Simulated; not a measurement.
Consider the ligand exchange at a B–N bond: `BNCS` + `OC(F)Cl` → `BOC(F)Cl` + `NCS`.

Program: an electronic-structure code. Geometries: PBE0-D4/def2-TZVP. ΔE: electronic, gas phase. CCSD(T)/CBS adds triple-zeta CCSD(T) − MP2 to the extrapolated MP2 energy (def2 sets, frozen cores). Functionals use def2-TZVPP. HSE06 is defined as in plane-wave codes. One conformer a species, not always the lowest.

(1) Is it downhill or uphill in electronic energy at CCSD(T)/CBS, and by how much? (Estimate.)

(2) What do these levels give: revPBE-D4, HSE06-D4, CAM-B3LYP-D4, revPBE, LC-ωPBE, CCSD/def2-TZVPP? (Estimate.)

Largest T1 diagnostic among the species: 0.013.

## Answers

(1) The calculation gave: Uphill: ΔE = +33.0 kJ/mol.

(2) The calculation gave: revPBE-D4 42.4, HSE06-D4 40.4, CAM-B3LYP-D4 35.2, revPBE 41.0, LC-ωPBE 36.7, CCSD/def2-TZVPP 31.4 kJ/mol.

From BLYP to BHLYP (50 % exact exchange), in def2-TZVPP and without D4, ΔE moves by −6.0 kJ/mol. At CCSD(T), def2-SVP lies +6.0 kJ/mol from the extrapolated value and def2-TZVPP +0.3 kJ/mol.

Wall times of runs on species here (6 to 10 atoms): revPBE-D4/def2-TZVPP single point (4 runs), 1.2 to 3 s each; PBE0-D4/def2-TZVP vibrational analysis (4 runs), 47 s to 2.9 min each. They ran on 2 threads of various Arm Neoverse and Intel Xeon processors. The hosts were shared with other jobs. The program was a development build.
